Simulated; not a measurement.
Reactions of `BNC`.

Isolated molecules relaxed with PBE0-D4/def2-TZVP; ΔE leaves out vibrations. CCSD(T)/CBS is the MP2 limit (def2-TZVPP, def2-QZVPP) plus CCSD(T) − MP2 in def2-TZVPP, frozen cores. This one scheme is used for every species. DFT in def2-TZVPP. No spin–orbit coupling; open shells (•) take unrestricted orbitals. For Ge outer-core shells are correlated without core-valence functions, which leaves a few kJ/mol of doubt a bond. Scalar relativity is left out up to krypton. One conformer a species, not always the lowest. Close contacts that the SMILES don't draw, and that count in the energies: H···Al 1.99 Å in `B[NH][AlH][Cl]`.

```csv
reaction,B2PLYP (kJ/mol)
`BNC` → `[CH3]`• + `B[NH]`•,411
`BNC` + `CS[SiH2]O` → `CO[SiH2]SC` + `BN`,22
`BNC` + `[NH2][AlH][Cl]` → `B[NH][AlH][Cl]` + CH₃NH₂,43
`BNC` → `CBN`,-73
`BNC` + `NCSP` → `BSCN` + `CNP`,101
`BNC` + `C=C[Si](O)(O)O` → `CNBO` + `C=C[SiH](O)O`,6
`BNC` + `CC(=S)C(C)F` → `CBNC` + `CC(=S)CF`,-26
`BNC` + `S[CH2][GeH3]` → `BS[CH2][GeH3]` + CH₃NH₂,52
`BNC` → `[BH2]`• + `C[NH]`•,591
`BNC` → `BN` + `[CH2]` (triplet),397
```

Question: Give the CCSD(T)/CBS values in the same order. (An estimate is asked.)

Answer: The calculation gave: 430, 24, 36, -75, 100, 10, -22, 49, 604, 405 kJ/mol.

Largest T1 diagnostic: 0.030, for `B[NH]`•, so its coupled-cluster energy is less sure.

Wall-clock times of runs on species here: PBE0-D4/def2-TZVP vibrational analysis (22 runs), 1.7 s to 3.7 min each. They ran on 2 to 4 threads of various AMD EPYC, Arm Neoverse and Intel Xeon processors (where recorded), plus one NVIDIA H100 GPU for one of the runs. Some shared hosts and GPUs; development build.
